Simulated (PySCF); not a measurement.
Si(Cl)(SH) (ClHSSi), SMILES S[Si]Cl (connectivity only; charge and spin as stated), neutral, multiplicity 1. Atoms are numbered in the order given.

```xyz
4

Si     0.9682    -0.0199     0.0000
Cl    -0.3901    -1.6031     0.0000
S     -0.4633     1.5636     0.0000
H      0.4894     2.5140     0.0000
```

Coordinates come from a PBE0-D3(BJ)/def2-TZVP optimisation. Other conformers were not sampled.

Level of theory: r2SCAN/def2-TZVPD (PySCF).

Mulliken values depend strongly on the basis, most of all with diffuse functions as here. Atomic charges (e):

```
atom  IAO  Mulliken  meta-Löwdin
----  ---  --------  -----------
Si1     …      0.35         0.35
Cl2     …     -0.26        -0.26
S3      …     -0.35        -0.20
H4      …      0.25         0.12
```

Task: Fill in the missing entries. (An estimate is asked for; the answer gives what the named calculation found.)

Result: 
- Si1, IAO: 0.40
- Cl2, IAO: -0.29
- S3, IAO: -0.22
- H4, IAO: 0.11
